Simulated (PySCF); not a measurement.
Input for PySCF:
```python
from pyscf import gto, scf, mp

mol = gto.Mole()
mol.atom = '''
    O    -1.03300099   -0.39412693   -0.00168439
    C    -0.02709385    0.41048045   -0.01284311
    O     1.15649400    0.25596664    0.00752085
    H    -0.82538098   -1.35760035    0.03036691
'''
mol.basis = 'def2-tzvp'
mol.spin = 1
mol.verbose = 4
mol.build()

mf = scf.UHF(mol)
mf.kernel()

pt = mp.MP2(mf, frozen=3)
pt.kernel()
print('E(MP2) = %.10f' % pt.e_tot)
```

Q: Estimate the SCF-reference HOMO energy that MP2/def2-TZVP run with PySCF returns for this input.

A: -11.38 eV

Q: Predict the SCF-reference Mulliken (on the basis functions themselves) charges in atom order from MP2/def2-TZVP.

A: O1 -0.45, C2 0.46, O3 -0.38, H4 0.37

These values belong to the state on which the SCF converged, which isn't shown to be the lowest.
